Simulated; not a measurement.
Reactions of `C=CC(N)=O`.

Gas-phase electronic energies from the program, PBE0-D4/def2-TZVP geometries. CCSD(T)/CBS is the MP2 limit (def2-TZVPP, def2-QZVPP) plus CCSD(T) − MP2 in def2-TZVPP, frozen cores. This one scheme is used for every species. DFT in def2-TZVPP. def2 core potentials past Kr. For In outer-core shells are correlated without core-valence functions, which leaves a few kJ/mol of doubt a bond. One conformer a species, not always the lowest.

| reaction | MP2/CBS(def2) (kcal/mol) | PBE-D4 (kcal/mol) |
| --- | --- | --- |
| `C=CC(N)=O` + `C#CO` → `C#COC=C` + `NC=O` | 12.6 | 10.6 |
| `C=CC(N)=O` + HCl → `C=CC(=O)Cl` + NH₃ | 9.0 | 8.5 |
| `C=CC(N)=O` → `N/C=C/C=O` | 10.9 | 7.7 |
| `C=CC(N)=O` → `NC1=C(O)C1` | 59.2 | 57.5 |
| `C=CC(N)=O` + CH₃NH₂ → `CNC(N)=O` + `C=C` | -6.0 | -6.1 |
| `C=CC(N)=O` → `CC(N)=C=O` | 25.6 | 23.2 |
| `C=CC(N)=O` → `COC=C=N` | 54.5 | 49.8 |
| `C=CC(N)=O` + H₂S → `NC(=O)S` + `C=C` | 4.8 | 3.4 |
| `C=CC(N)=O` + `[OH][InH2]` → `C=C[O][InH2]` + `NC=O` | 11.6 | 8.3 |
| `C=CC(N)=O` → `CC(O)C#N` | 7.4 | 15.8 |

Question: Give the CCSD(T)/CBS values in the same order. (Best estimate.)

Answer: the program gave: 12.6, 9.8, 11.7, 61.8, -6.1, 26.5, 52.4, 5.3, 10.9, 8.9 kcal/mol.

Largest T1 diagnostic: 0.017, for `[OH][InH2]`.

Wall-clock times of runs on species here: PBE0-D4/def2-TZVP vibrational analysis (17 runs), 1.5 s to 3.5 min each. They ran on 2 to 4 threads of various AMD EPYC and Arm Neoverse processors (where recorded), plus one NVIDIA H100 GPU for one of the runs. Some shared hosts and GPUs; development build.
